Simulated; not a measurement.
Fm8+, 92 electrons, occupied as [Rn] 5f6 (the NIST ground configuration). Method: Dirac Kohn-Sham, exchange-only PBE, spin-unpolarised, spherical densities, finite nucleus; open shells fill j = l - 1/2 first; Fermi nuclear charge, rms radius 5.89 fm (estimated from 0.836 A^(1/3) + 0.57 fm); computed with a radial shooting solver on a logarithmic mesh with Libxc functionals.

Unscreened Slater integrals over Kohn-Sham orbitals (cm^-1). Large and small components are both included. Empty in this configuration: 5f7/2.

integral          value
F0(6p3/2,6p3/2)  139550
F2(6p3/2,6p3/2)   77156
F0(6p3/2,5f5/2)  161200
F2(6p3/2,5f5/2)   67835
G2(6p3/2,5f5/2)   34036
G4(6p3/2,5f5/2)   27262
F0(6p3/2,6p1/2)  147640
G2(6p3/2,6p1/2)   74956
F0(6p3/2,6s1/2)  151540
G1(6p3/2,6s1/2)   89547
F0(6p3/2,5f7/2)  160540
F2(6p3/2,5f7/2)   68532
G2(6p3/2,5f7/2)   35546
G4(6p3/2,5f7/2)   28266
F0(5f5/2,5f5/2)  216080
F2(5f5/2,5f5/2)  110650
F4(5f5/2,5f5/2)   73653
F0(5f5/2,6p1/2)  177220
G2(5f5/2,6p1/2)   51570
F0(5f5/2,6s1/2)  185890
G3(5f5/2,6s1/2)   51785
F0(5f5/2,5f7/2)  214160
F2(5f5/2,5f7/2)  109670
F4(5f5/2,5f7/2)   72989
G2(5f5/2,5f7/2)  109470
G4(5f5/2,5f7/2)   72875
G6(5f5/2,5f7/2)   54056
F0(6p1/2,6p1/2)  158340
F0(6p1/2,6s1/2)  163630
G1(6p1/2,6s1/2)  113870
F0(6p1/2,5f7/2)  176330
G4(6p1/2,5f7/2)   40386
F0(6s1/2,6s1/2)  169700
F0(6s1/2,5f7/2)  184840
G3(6s1/2,5f7/2)   53129
F0(5f7/2,5f7/2)  212300
F2(5f7/2,5f7/2)  108780
F4(5f7/2,5f7/2)   72404
F6(5f7/2,5f7/2)   53702

Time and hardware: the calculation behind this needed 0.19 s of wall time on one thread (processor not recorded).
